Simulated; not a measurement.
CHGeNO, SMILES `N#[C][Ge][OH]` (charge 0, multiplicity 3).

Cartesian coordinates (Å):
```xyz
5

N      2.5410     0.0153    -0.4553
C      1.4259     0.2852    -0.2875
Ge    -0.3668     0.8525     0.0043
O     -1.6205    -0.3995    -0.2913
H     -1.9795    -0.7535     0.5333
```
Charge 0, spin multiplicity 3.

Question: Give the CASSCF energy and the corrected energy for frozen-core SC-NEVPT2@CASSCF(2e,2o)/cc-pVTZ // B3LYP-D3(BJ)/def2-TZVP.

Answer: 
- CASSCF energy: -2243.1740 Ha
- corrected energy: -2243.8973 Ha
